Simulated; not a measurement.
A nudged elastic band was laid between two geometries of ClH + GeH4O2 (9 atoms, charge 0, multiplicity 1).

Level of theory: RKS PBE-D4/def2-SVP.

```
movable images  : 7
climbing image  : yes
spring          : 5.0 eV/Å²
optimiser       : quadratic models (default)
start path      : through a guess of the saddle point
force threshold : 0.05 eV/Å
iteration limit : 60
end points      : relaxed
```

First end point:

```xyz
9
Properties=species:S:1:pos:R:3
Ge 0.023 -0.421 0.127
H 0.271 -0.779 1.607
H 1.242 -0.214 -0.791
O -0.969 1.116 0.258
H -1.188 1.471 -0.626
O -0.961 -1.643 -0.738
H -1.716 -1.937 -0.195
Cl 1.225 2.654 1.616
H 0.118 2.154 1.057
```

Last end point:

```xyz
9
Properties=species:S:1:pos:R:3
Ge 0.298 0.511 -0.673
H -0.860 -0.512 2.994
H 1.143 0.235 -1.933
O -1.051 1.660 -0.913
H -1.770 1.229 -1.416
O -0.290 -1.072 -0.103
H -0.646 -0.998 0.805
Cl 1.491 1.475 0.863
H -0.268 -0.126 2.690
```

(1) Which bonds break or form, and what moves?

(2) Give the energies along the band, and the barrier.

(3) What is the geometry of the highest image?

(4) What are the harmonic wavenumbers there?

The band took 17 iterations and about 9 core-minutes.

Results:

(1) Bonds broken: Ge1–H2, Cl8–H9. Bonds formed: Ge1–Cl8, H2–H9. ClH + GeH4O2 becomes ClGeH3O2 + H2.

(2) The forces met the threshold. The highest image is number 4 of 0 to 8, 146.9 kJ/mol above the first end and 178.5 kJ/mol above the last; the last end lies 31.6 kJ/mol below the first. A vibrational analysis at the climbing image gives one clearly imaginary mode, 816i cm⁻¹: a first-order saddle point. The orbitals stay closed-shell, which can raise the energy where a bond breaks towards radicals; this wasn't checked here.

```
image  path coordinate (Å)  energy (kJ/mol)  Ge1–H2 (Å)  Cl8–H9 (Å)  Ge1–Cl8 (Å)
    0                 0.00              0.0        1.54        1.34         3.62
    1                 0.93             17.3        1.54        1.30         3.60
    2                 1.86             32.2        1.55        1.30         3.62
    3                 2.78             51.7        1.58        1.32         3.18
    4                 3.71            146.9        1.83        1.69         2.54
    5                 4.57             55.8        2.42        2.19         2.25
    6                 5.44             -3.2        3.03        2.48         2.19
    7                 6.30            -26.9        3.73        2.67         2.17
    8                 7.17            -31.6        3.98        3.00         2.17
```

(3) 
```xyz
9
Properties=species:S:1:pos:R:3
Ge 0.099 0.254 -0.061
H 0.032 -0.224 1.709
H 1.414 0.019 -0.815
O -1.115 1.485 -0.508
H -1.835 1.006 -0.968
O -0.744 -1.315 -0.394
H -1.542 -1.447 0.152
Cl 1.238 2.029 1.354
H 0.499 0.594 1.846
```

(4) 816i, 120, 171, 226, 277, 297, 368, 419, 593, 644, 694, 751, 874, 897, 950, 980, 1343, 2073, 2148, 3667, 3718 cm⁻¹.

Run time: 4.5 min on 2 threads of Intel(R) Xeon(R) Platinum 8259CL CPU @ 2.50GHz (Skylake/Cascade Lake) (shared host), peak memory 0.17 GiB.
